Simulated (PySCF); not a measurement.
Spectra and structures to be paired. The calculation used PySCF, TDDFT PBE0/def2-SVPD, vertical, gas phase, core orbitals frozen in the response, def2 core potentials past Kr. Geometries: PBE0-D3(BJ)/def2-SVP; one conformer of each isolated species. Triplets are in the Tamm–Dancoff approximation. Atoms past krypton carry core potentials; spin–orbit coupling is left out. Ions are computed without counter-ions or solvent.

A. `[O]=[Mo-](=[O])(=[O])[OH]`
B. `[O+]#CCC(Cl)Cl`
C. `CC#CC(N)=O`
D. `C[N](C)(C)->[In]([CH3])([CH3])[CH3]`
E. `OB1OCc2ccccc21`

Lowest singlet levels (six at most, fewer where fewer were computed) with oscillator strengths:

1. 5.19 eV (f 0.015); 5.84 eV (f 0.044); 6.62 eV (f 0.003); 6.64 eV (f 0.598); 6.67 eV (f 0.004); 6.69 eV (f 0.441); T1 3.95 eV
2. 5.63 eV (f 0.071); 5.64 eV (f 0.073); 6.25 eV (f 0.001); 6.27 eV (f 0.001); 6.63 eV (f 0.001); 6.73 eV (f 0.013); T1 5.35 eV
3. 4.28 eV (f 0.001); 4.41 eV (f 0.000); 4.52 eV (f 0.000); 4.67 eV (f 0.003); 4.85 eV (f 0.000); 5.04 eV (f 0.001); T1 4.25 eV
4. 5.00 eV (f 0.001); 5.11 eV (f 0.000); 5.37 eV (f 0.003); 5.37 eV (f 0.005); 5.58 eV (f 0.005); 5.60 eV (f 0.007); T1 4.64 eV
5. 4.89 eV (f 0.000); 5.70 eV (f 0.000); 6.04 eV (f 0.099); 6.52 eV (f 0.090); 6.86 eV (f 0.001); 7.01 eV (f 0.002); T1 4.44 eV

**Question.** Which spectrum belongs to which structure?

**Answer.** 1 = E, 2 = D, 3 = B, 4 = A, 5 = C.
- A: S1 at 5.00 eV, HOMO→LUMO+1 (56%), HOMO-1→LUMO+1 (18%), HOMO→LUMO (14%); for S1 the Löwdin share of molybdenum is at most 3% in HOMO and 58% in LUMO+1 (ligand-to-metal charge transfer by this measure); HOMO -3.28 and LUMO 3.46 eV; point group Cs, 1 of its 6 listed states under f = 0.0005.
- B: S1 at 4.28 eV, HOMO→LUMO (100%); Löwdin shares by element: HOMO chlorine 95%; LUMO carbon 60%, oxygen 33%; HOMO -13.75 and LUMO -8.30 eV; point group Cs, 3 of its 6 listed states under f = 0.0005.
- C: S1 at 4.89 eV, HOMO→LUMO (98%); Löwdin shares by element: HOMO oxygen 53%, carbon 38% or more; LUMO carbon 58% or more, oxygen 19% (atoms not listed hold the other 23%); HOMO -7.58 and LUMO -0.75 eV.
- D: S1 at 5.63 eV, HOMO→LUMO (97%); Löwdin shares by element: HOMO (one of a set within 0.03 eV) carbon 55% or more, indium 19%, hydrogen 5% or more (atoms not listed hold the other 22%); LUMO indium 45% (atoms not listed hold the other 55%); HOMO -6.53 and LUMO 0.03 eV; point group C3.
- E: S1 at 5.19 eV, HOMO→LUMO (69%), HOMO-1→LUMO+1 (31%); Löwdin shares by element: HOMO carbon 71% or more (atoms not listed hold the other 29%); LUMO carbon 62% or more (atoms not listed hold the other 38%); HOMO -7.26 and LUMO -0.86 eV; point group Cs.
A and C have S1 within 0.12 eV of each other; their strongest listed levels stand at 5.60 eV (f 0.007) and 6.04 eV (f 0.099).

Run times: 5 timed runs behind this (TDDFT PBE0/def2-SVPD; inputs of 6 to 26 atoms) took 13 s to 5.1 min of wall time each (median 2 min), on one thread of Intel Xeon Platinum 8259CL (where recorded). Some hosts were shared with other jobs.
